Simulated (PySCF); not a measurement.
Molecule: SMILES [NH3+]Cc1ccccc1, [C$_{7}$H$_{10}$N]+.

Cartesian coordinates in Å; atom numbers follow the order of the lines, from 1:
```xyz
18

N    -2.3958   -0.2765   -0.6392
C    -1.6401    0.3968    0.4809
C    -0.1651    0.2009    0.2726
C     0.4738   -0.9138    0.8051
C     1.8293   -1.1004    0.5994
C     2.5509   -0.1799   -0.1434
C     1.9176    0.9289   -0.6813
C     0.5623    1.1188   -0.4774
H    -2.1019    0.1278   -1.5382
H    -3.4121   -0.1645   -0.5347
H    -2.1640   -1.2786   -0.6507
H    -1.9660   -0.0465    1.4225
H    -1.9000    1.4559    0.4744
H    -0.0832   -1.6241    1.3989
H     2.3224   -1.9597    1.0251
H     3.6088   -0.3227   -0.2964
H     2.4797    1.6505   -1.2523
H     0.0746    1.9932   -0.8837
```

Total charge +1.

Frames of a GFN2-xTB Langevin trajectory at 600 K; GIAO PBE0/pcSseg-1 shieldings in PySCF 2.14, gas phase, non-relativistic; equivalent atoms averaged within each frame.

Referencing at the same level of theory: NH3 for ¹⁵N (267.73 ppm); ¹³C (186.93 ppm) and ¹H (31.72 ppm) against TMS. The references are static minima.

Question: How do the shifts (ppm) fluctuate along the trajectory?

Answer: 
| time (fs) | N1 | C6 | C5/C7 | C3 | C4/C8 | C2 | H16 | H15/H17 | H14/H18 | H12/H13 |
| --- | --- | --- | --- | --- | --- | --- | --- | --- | --- | --- |
| 250 | 61.6 | 141.9 | 136.5 | 135.1 | 128.9 | 72.4 | 8.38 | 8.07 | 7.45 | 6.34 |
| 425 | 72.6 | 156.1 | 140.9 | 127.1 | 131.0 | 73.4 | 8.20 | 8.71 | 7.19 | 6.74 |
| 625 | 63.5 | 150.7 | 139.9 | 127.4 | 128.2 | 54.0 | 8.99 | 8.67 | 7.77 | 5.37 |
| 800 | 68.2 | 143.3 | 141.5 | 137.5 | 141.5 | 52.0 | 7.79 | 8.46 | 8.52 | 3.64 |
| 1000 | 57.2 | 147.4 | 141.3 | 124.2 | 126.8 | 42.4 | 8.36 | 8.52 | 7.59 | 4.21 |
| mean of frames | 64.6 | 147.9 | 140.0 | 130.3 | 131.3 | 58.8 | 8.35 | 8.49 | 7.70 | 5.26 |
| standard deviation | 6.0 | 5.7 | 2.1 | 5.7 | 5.9 | 13.6 | 0.43 | 0.26 | 0.50 | 1.33 |

5 frames give an uncertainty of the mean of about the standard deviation over 2.2 at best, since frames this close in time may not be independent; classical motion lacks zero-point vibration, and the reference would need the same averaging.

Timing: 5 timed runs behind this (PBE0/pcSseg-1 NMR shielding; inputs of 18 atoms) took 37 to 40 s of wall time each (median 39 s), on one thread of Intel Xeon Platinum 8259CL. The hosts were shared with other jobs.
